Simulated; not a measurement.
Reactions of C2H9ClN2Si (`CC[Si](N)(N)Cl`).

Program: an electronic-structure code. Geometries: PBE0-D4/def2-TZVP. ΔE: electronic, gas phase. CCSD(T)/CBS adds triple-zeta CCSD(T) − MP2 to the extrapolated MP2 energy (def2 sets, frozen cores). This one scheme is used for every species. Functionals use def2-TZVPP. Elements past krypton have def2 core potentials. For Br, Ge, In, Se outer-core shells are correlated without core-valence functions, which leaves a few kJ/mol of doubt a bond. Scalar relativity is left out up to krypton. Each species was taken in one conformer, which may not be the lowest.

```tsv
reaction	PBE-D4 (kJ/mol)	B2PLYP (kJ/mol)
`CC[Si](N)(N)Cl` + `C=C` → `C=C[Si](N)(N)Cl` + `CC`	-10	-12
`CC[Si](N)(N)Cl` + `OCF` → `CCOCF` + `N[SiH](N)Cl`	69	61
`CC[Si](N)(N)Cl` + `C[Se]C#N` → `N#C[Si](N)(N)Cl` + `CC[Se]C`	-21	-32
`CC[Si](N)(N)Cl` + `OCS[SiH3]` → `CC[Si](N)(O)Cl` + `NCS[SiH3]`	-44	-51
`CC[Si](N)(N)Cl` + `[SiH3][GeH2][SiH3]` → `N[Si](N)([SiH3])Cl` + `C[CH2][GeH2][SiH3]`	44	49
`CC[Si](N)(N)Cl` + `N[SiH](O)Cl` → `N[SiH](N)Cl` + `CC[Si](N)(O)Cl`	-4	-4
`CC[Si](N)(N)Cl` + `BC(=C)Br` → `N[Si](N)(Cl)Br` + `BC(=C)CC`	-110	-114
`CC[Si](N)(N)Cl` + `[OH][InH2]` → `CC[O][InH2]` + `N[SiH](N)Cl`	88	85
```

**Question.** Give the CCSD(T)/CBS values in the same order. (Best estimate.)

**Answer.** The program gave: -9, 70, -33, -51, 48, -3, -117, 91 kJ/mol.

Largest T1 diagnostic: 0.017, for `[OH][InH2]`.

Wall times of runs on species here: PBE0-D4/def2-TZVP vibrational analysis (18 runs), 12 s to 5.3 min each. They ran on 2 to 4 threads of various AMD EPYC, Arm Neoverse and Intel Xeon processors (where recorded), plus one NVIDIA H100 GPU for one of the runs. Some shared hosts and GPUs; development build.
